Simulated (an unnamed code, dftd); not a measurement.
System: BNH3, charge 0, doublet. BNH3 (SMILES B[NH], doublet).
B3LYP-D3(BJ)/def2-TZVP minimum from the unnamed code:
```
B
N 1 1.3287
H 2 0.9996 1 163.55
H 1 1.2007 2 121.70 3 180.00
H 1 1.2080 4 119.29 2 -180.00
```
Charge 0, spin multiplicity 2.

Property: enthalpy of formation at 298 K (by atomisation, with harmonic B3LYP-D3(BJ) thermal terms and the atoms' measured values of the G2/97 table; no spin-orbit terms), in kcal/mol. Open shells are spin-unrestricted; no spin-orbit coupling. Cores are frozen in correlated methods. Rows without X2C or -DK are non-relativistic. CBS(X,Y): correlation extrapolated as X^-3, Hartree-Fock from the larger set. A bracket is a step between two methods taken in the basis named. Functionals run without relativity, which enters their misses. '+ core + X2C': CCSD(T) terms for core correlation (cc-pwCVTZ) and scalar relativity (cc-pVTZ-DK). For partners of very few electrons the exact lower level stands in for a higher one.

```
level                                                                                                          program  enthalpy of formation at 298 K (kcal/mol)  difference against the last row
------------------------------------------------------------------------------------------------------  --------------  -----------------------------------------  -------------------------------
r2SCAN-D4/def2-TZVPD                                                                                   unnamed + dftd4                                       35.1                             -7.1
B3LYP-D4/def2-TZVPD                                                                                    unnamed + dftd4                                       32.0                            -10.2
CAM-B3LYP-D3(BJ)/def2-TZVPD                                                                            unnamed + dftd3                                       32.1                            -10.1
wB97X-V/def2-TZVPD                                                                                             unnamed                                       38.7                             -3.5
MP2/cc-pVQZ                                                                                                    unnamed                                       49.1                              6.9
CCSD(T)/cc-pVTZ                                                                                                unnamed                                       55.0                             12.8
CCSD(T)/CBS(cc-pVTZ,cc-pVQZ) + core + X2C                                                                      unnamed                                       42.8                              0.6
CCSDT(Q)/cc-pVDZ                                                                                               unnamed                                       77.0                             34.8
CCSD(T)/CBS(cc-pVTZ,cc-pVQZ) + [CCSDT(Q) - CCSD(T)]/cc-pVTZ + core + X2C                                       unnamed                                       42.2                              0.0
CCSD(T)/CBS(cc-pVTZ,cc-pVQZ) + [CCSDT(Q) - CCSD(T)]/cc-pVTZ + [CCSDTQ - CCSDT(Q)]/cc-pVDZ + core + X2C         unnamed                                       42.2                              0.0
```
